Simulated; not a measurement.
Sg, configuration [Rn] 5f13.5 6d4 7s2 7p0.5 (fractional occupations, a model configuration). All-electron calculation, scalar-relativistic Kohn-Sham, r2SCAN, spin-polarised, spherical densities, finite nucleus; open shells are filled with parallel spins first (spin-orbit coupling, left out, can overturn this in heavy ions); meta-GGA in the generalised Kohn-Sham scheme; Fermi nuclear charge, rms radius 5.97 fm (estimated from 0.836 A^(1/3) + 0.57 fm). Program: a radial shooting solver on a logarithmic mesh with Libxc functionals.

Normalised radial functions P(r) = r R(r), r in bohr:

```
   r/bohr * 5f up (the largest magnitude, 1.19, reaches the edge; | marks zero)
 0.002458                             *
 0.003413                             *
 0.004776                             *
  0.00663                             *
 0.009203                             *
  0.01278                             *
  0.01788                             *
  0.02482                             *
  0.03445                             |*
  0.04782                             |*
  0.06692                             |   *
   0.0929                             |      *
    0.129                             |           *
    0.179                             |              *
   0.2505                             |          *
   0.3478                           * |
   0.4828          *                  |
   0.6702  *                          |
   0.9303      *                      |
    1.302               *             |
    1.807                       *     |
    2.509                           * |
    3.483                             *
    4.873                             *
    6.765                             *
    9.391                             *
    13.04                             *
```

5f up: eigenvalue -34.861 eV, 1 radial node at r = 0.332 bohr, <r> = 0.856 bohr, 90 % of the charge inside 1.32 bohr.

The run behind this needed 0.27 s of wall time on one thread (processor not recorded).
